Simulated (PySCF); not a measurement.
From one molecule to another.

First species: C₁₀H₈O₂.
Numbering: `[CH:1]#[C:2][c:3]1[cH:4][cH:5][cH:6][c:7]([C:8](=[O:9])[O:10][CH3:11])[cH:12]1` (hydrogens: H13 on C1; H14 on C4; H15 on C5; H16 on C6; H17, H18, H19 on C11; H20 on C12)

Structure used (PBE0-D3(BJ)/def2-SVP), in Å, numbered top down from 1:
```
atom  x, y, z in Å
C1     3.701    0.423   -2.206
C2     2.884    0.329   -1.315
C3     1.922    0.218   -0.263
C4     2.330    0.257    1.081
C5     1.392    0.155    2.105
C6     0.041    0.014    1.805
C7    -0.375   -0.029    0.470
C8    -1.831   -0.183    0.203
O9    -2.677   -0.230    1.060
O10   -2.106   -0.262   -1.103
C11   -3.474   -0.416   -1.435
C12    0.559    0.071   -0.561
H13    4.425    0.507   -2.996
H14    3.391    0.370    1.311
H15    1.721    0.186    3.146
H16   -0.715   -0.067    2.587
H17   -3.872   -1.357   -1.027
H18   -4.072    0.414   -1.031
H19   -3.526   -0.426   -2.530
H20    0.228    0.036   -1.599
```

Second species: C₅H₈Si.
Structure used (PBE0-D3(BJ)/def2-SVP), in Å, numbered top down from 1:
```xyz
14
C5H8Si angstrom
C      2.190   -0.067    0.534
Si     0.393   -0.088    1.079
C     -0.638    1.357    0.467
C     -1.628    0.839   -0.291
C     -1.657   -0.634   -0.447
C     -0.687   -1.333    0.181
H      2.259    0.066   -0.556
H      2.688   -1.012    0.802
H      2.739    0.755    1.019
H      0.321   -0.247    2.567
H     -0.536    2.431    0.636
H     -2.394    1.448   -0.786
H     -2.444   -1.097   -1.053
H     -0.628   -2.422    0.126
```

Levels: CAM-B3LYP/def2-SVPD for dipole moment, HOMO energy, LUMO energy, HOMO–LUMO gap, static isotropic polarisability and electronic spatial extent ⟨r²⟩ about the centre of nuclear charge; TDDFT CAM-B3LYP/def2-SVPD for lowest singlet excitation; TDA CAM-B3LYP/def2-SVPD for lowest triplet excitation (Tamm–Dancoff); PBE0-D3(BJ)/def2-SVP for rotational constant A and rotational constant C. Geometries: PBE0-D3(BJ)/def2-SVP. Each structure is a single optimised conformer of the isolated species, non-relativistic unless stated; the electronic structure was computed with PySCF and density fitting.

Dipoles, sizes and rotational constants follow the conformer. The torsions of the flexible species, by atom-mapped SMILES:
- `[CH:1]#[C:2][c:3]1[cH:4][cH:5][cH:6][c:7]([C:8](=[O:9])[O:10][CH3:11])[cH:12]1`: C6–C7–C8–O9 2°, C7–C8–O10–C11 180°

Values for the first species:

| Item | Value |
| --- | --- |
| Dipole moment | 1.42 D |
| HOMO energy | -8.27 eV |
| LUMO energy | -0.61 eV |
| HOMO–LUMO gap | 7.66 eV |
| Lowest singlet excitation | 4.82 eV |
| Lowest triplet excitation (Tamm–Dancoff) | 3.48 eV |
| Static isotropic polarisability | 126.9 au |
| Electronic spatial extent ⟨r²⟩ about the centre of nuclear charge | 2428 bohr² |
| Rotational constant A | 1.719 GHz |
| Rotational constant C | 0.437 GHz |

(1) Estimate the same properties for the second species, and the change in each.

Answers

(1) 
| property | first | second | second less first |
| --- | --- | --- | --- |
| dipole moment | 1.42 D | 0.56 D | -0.86 D |
| HOMO energy | -8.27 eV | -7.93 eV | +0.34 eV |
| LUMO energy | -0.61 eV | -0.35 eV | +0.26 eV |
| HOMO–LUMO gap | 7.66 eV | 7.58 eV | -0.08 eV |
| lowest singlet excitation | 4.82 eV | 4.47 eV | -0.35 eV |
| lowest triplet excitation (Tamm–Dancoff) | 3.48 eV | 2.68 eV | -0.80 eV |
| static isotropic polarisability | 126.9 au | 81.7 au | -45.2 au |
| electronic spatial extent ⟨r²⟩ about the centre of nuclear charge | 2428 bohr² | 702 bohr² | -1726 bohr² |
| rotational constant A | 1.719 GHz | 5.370 GHz | +3.651 GHz |
| rotational constant C | 0.437 GHz | 1.953 GHz | +1.516 GHz |

On the first: The polarisability is 18.80 Å³ as a volume (1 au = 0.148185 Å³), or 1.51 au for each of the 84 electrons. The principal polarisabilities are 70.9, 134.1 and 175.6 au; their mean is the isotropic value.

On the second: The dipole matches unit charges of opposite sign 0.12 Å apart (1 e·Å = 4.8032 D). S1 lies 3.11 eV below the HOMO–LUMO gap; its leading configuration is HOMO→LUMO, weight 0.98.

Wall time of the runs with 14 to 20 atoms in the input: TDDFT CAM-B3LYP/def2-SVPD (2 runs), 60 to 81 s each; PBE0-D3(BJ)/def2-SVP geometry optimisation (2 runs), 52 s to 2 min each. They ran on 1 to 2 threads of AMD EPYC 7B13 or Arm Neoverse V1. Each time covers all that its run computed. The hosts were shared with other jobs.
